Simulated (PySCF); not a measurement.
## Mt¹⁰⁴⁺: ionisation energy

Mt¹⁰⁴⁺ [He] 2s2 2p1 [2p1/2^1, M_J = 1/2] → Mt¹⁰⁵⁺ [He] 2s2, as a difference of total energies. All numbers are calculated (PySCF 2.14, the two-component X2C-1e Hamiltonian, in an even-tempered Gaussian basis (15 s from 120 bohr⁻², ratio 2.4; 14 p from 160 bohr⁻², ratio 2.4; 5 d from 510 bohr⁻², ratio 2.6; 4 f from 770 bohr⁻², ratio 2.6)). Correlated levels: nothing frozen; the 18 highest virtual spinors dropped. "Screened" scales the spin-orbit matrix elements by Boettger's factors to mimic the two-electron term; Breit and QED terms are absent.

| method | ionisation energy (eV) |
| --- | --- |
| GHF (spin-free) | 41788.0 |
| GMP2 (spin-free) | 41788.6 |
| GHF (screened spin-orbit) | 49423.4 |
| GMP2 (screened spin-orbit) | 49419.6 |

Task: How much does correlation contribute at GMP2 (screened spin-orbit)?

Result: 49419.6 − (49423.4) = -3.8 eV, measured against GHF (screened spin-orbit).

For this ion Breit and QED terms and the two-electron picture change, all absent here, outweigh the correlation shift from GHF to GMP2.

The spin-free rows lack the spin-orbit shift.

For comparison: 49400 ± 600 eV (theoretical estimate listed by NIST; NIST Atomic Spectra Database, ionization energies).
